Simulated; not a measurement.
Reactions of `O[Si](F)([SiH3])[SiH3]`.

Gas-phase electronic energies from the program, PBE0-D4/def2-TZVP geometries. CBS: MP2 limit from def2 TZ/QZ plus the TZ coupled-cluster correction, frozen cores. This one scheme is used for every species. Functionals use def2-TZVPP. Elements past krypton have def2 core potentials. For Br, Ga, I outer-core shells are correlated without core-valence functions, which leaves a few kJ/mol of doubt a bond. Scalar relativity is left out up to krypton. One conformer a species, not always the lowest.

```
                                                                                       reaction  CCSD(T)/CBS(def2) (eV)
`O[Si](F)([SiH3])[SiH3]` + `[OH][Ga]([OH])[Br]` → `[OH][Ga]([Br])[O][SiH3]` + `O[SiH](F)[SiH3]`                       ?
                   `O[Si](F)([SiH3])[SiH3]` + `N=C(N)O` → `N/C(O)=N\[SiH3]` + `O[SiH](F)[SiH3]`                       ?
                                     `O[Si](F)([SiH3])[SiH3]` + HI → `O[Si](F)([SiH3])I` + SiH₄                   -1.14
                            `O[Si](F)([SiH3])[SiH3]` + `C=C` → `C=C[Si](O)([SiH3])[SiH3]` + H–F                    1.38
                                              `O[Si](F)([SiH3])[SiH3]` → `F[SiH2]O[SiH2][SiH3]`                   -1.21
                                    `O[Si](F)([SiH3])[SiH3]` + BH₃ → `B[Si](O)(F)[SiH3]` + SiH₄                       ?
                                             `O[Si](F)([SiH3])[SiH3]` → `O[SiH](F)[SiH2][SiH3]`                   -0.16
                                           `O[Si](F)([SiH3])[SiH3]` → `O[Si]F` + `[SiH3][SiH3]`                    1.19
                     `O[Si](F)([SiH3])[SiH3]` + `OC1=CC1` → `[SiH3]OC1=CC1` + `O[SiH](F)[SiH3]`                   -0.94
```

Fill in the missing values. (Estimate.)

Computed: `O[Si](F)([SiH3])[SiH3]` + `[OH][Ga]([OH])[Br]` → `[OH][Ga]([Br])[O][SiH3]` + `O[SiH](F)[SiH3]`: -1.11 eV; `O[Si](F)([SiH3])[SiH3]` + `N=C(N)O` → `N/C(O)=N\[SiH3]` + `O[SiH](F)[SiH3]`: -0.76 eV; `O[Si](F)([SiH3])[SiH3]` + BH₃ → `B[Si](O)(F)[SiH3]` + SiH₄: +0.16 eV.

Largest T1 diagnostic: 0.015, for `O[Si]F`.

Wall-clock times of runs on species here (2 to 16 atoms): PBE0-D4/def2-TZVPP single point (20 runs), 0.15 to 8.5 s each on 2 to 4 threads, plus one NVIDIA H100 GPU for one of the runs; PBE0-D4/def2-TZVP vibrational analysis (16 runs), 1.2 s to 5 min each on 2 to 4 threads, plus one NVIDIA H100 GPU for 2 of the runs. They ran on various AMD EPYC, Arm Neoverse and Intel Xeon processors (where recorded). Some hosts and some GPUs were shared, so the times are rough. The program was a development build.
